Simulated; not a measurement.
Results of a calculation; reference values are marked as such.
Species: Mc. Configuration: [Rn] 5f14 6d10 7s1.5 7p3.5 (fractional occupations, a model configuration).

Level of theory: Dirac Kohn-Sham, PBEsol, spin-unpolarised, spherical densities, point nucleus; open shells fill j = l - 1/2 first (a radial shooting solver on a logarithmic mesh with Libxc functionals).

Energy parts (hartree):
total: -51211.1081
kinetic: 78297.5475
electron-nucleus: -146769.7708
Hartree: 17997.2405
exchange-correlation: -736.1253

Orbitals (lengths in bohr, moments of r in powers of bohr; <r^-3> diverges for s and p1/2; r(max) is where P^2 peaks):
orbital,occ.,eigenvalue (hartree),<r^-3>,<r>,r(max),<r^2>
1s1/2,2,-7648.795,-,0.009185,0.004773,0.0001249
2s1/2,2,-1576.667,-,0.03776,0.03246,0.001770
2p1/2,2,-1526.697,-,0.02918,0.02079,0.001134
2p3/2,4,-1058.047,82160,0.04326,0.03350,0.002289
3s1/2,2,-424.7775,-,0.1009,0.09431,0.01185
3p1/2,2,-403.0721,-,0.09339,0.08581,0.01037
3p3/2,4,-289.0667,22630,0.1185,0.1103,0.01639
3d3/2,4,-259.7655,4109,0.1008,0.08317,0.01195
3d5/2,6,-241.1978,2665,0.1075,0.08901,0.01345
4s1/2,2,-123.0738,-,0.2170,0.2095,0.05342
4p1/2,2,-112.9129,-,0.2130,0.2043,0.05195
4p3/2,4,-80.13017,6720,0.2585,0.2490,0.07601
4d3/2,4,-65.79334,1200,0.2495,0.2349,0.07176
4d5/2,6,-60.72337,748.5,0.2612,0.2461,0.07842
4f5/2,6,-41.94341,205.5,0.2402,0.2002,0.06649
4f7/2,8,-40.43845,185.0,0.2456,0.2049,0.06939
5s1/2,2,-32.93742,-,0.4275,0.4162,0.2047
5p1/2,2,-28.44703,-,0.4346,0.4203,0.2126
5p3/2,4,-18.86252,1958,0.5226,0.5033,0.3066
5d3/2,4,-12.75575,319.1,0.5491,0.5177,0.3416
5d5/2,6,-11.44217,194.6,0.5743,0.5402,0.3734
5f5/2,6,-4.17453,41.09,0.6506,0.5731,0.4899
5f7/2,8,-3.88322,36.36,0.6660,0.5850,0.5133
6s1/2,2,-6.49309,-,0.8592,0.8152,0.8220
6p1/2,2,-4.83972,-,0.9131,0.8539,0.9317
6p3/2,4,-2.70229,409.1,1.137,1.045,1.446
6d3/2,4,-0.87179,45.79,1.421,1.218,2.307
6d5/2,6,-0.69076,26.06,1.525,1.290,2.666
7s1/2,1.5,-0.66632,-,2.053,1.804,4.738
7p1/2,2,-0.30314,-,2.507,2.087,7.192
7p3/2,1.5,-0.11184,28.44,3.659,2.900,15.57

The highest occupied level is 7p3/2 at -3.043 eV. Summed over all electrons, <r^2> = 94.56 bohr^2, which gives a Langevin (diamagnetic) susceptibility term of -74.9 x 10^-6 cm^3/mol. The density falls to 0.001 e/bohr^3 at r = 4.81 bohr.

Timing: the run behind this took 0.33 s of wall time on one thread (processor not recorded).
